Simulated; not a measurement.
Question: Charge is removed step by step from the 3p down level of Ca, starting from [Ne] 3s2 3p(up 3, down 3) 4s2. Method: non-relativistic Kohn-Sham, BLYP, spin-polarised, spherical densities, point nucleus; computed with a radial shooting solver on a logarithmic mesh with Libxc functionals. At the starting occupation the eigenvalue is -27.806 eV. Estimate the energy to remove one whole electron from this level, the eigenvalue at the end, and how far E(n) bends from a straight line.

Answer: Delta-SCF 34.159 eV; final eigenvalue -40.819 eV; the deviation from the straight line is -1.629 eV at 0.5 electron removed, the largest on the grid computed. Slater's transition state (half an electron removed) gives 34.083 eV. Integrating minus the eigenvalue over the occupation (Janak's theorem) gives 34.159 eV. The mean slope of the eigenvalue, de/dn, is 13.0 eV per electron.

Timing: 9 timed runs behind this took 0.11 to 0.13 s of wall time each (median 0.12 s), on one thread (processor not recorded).
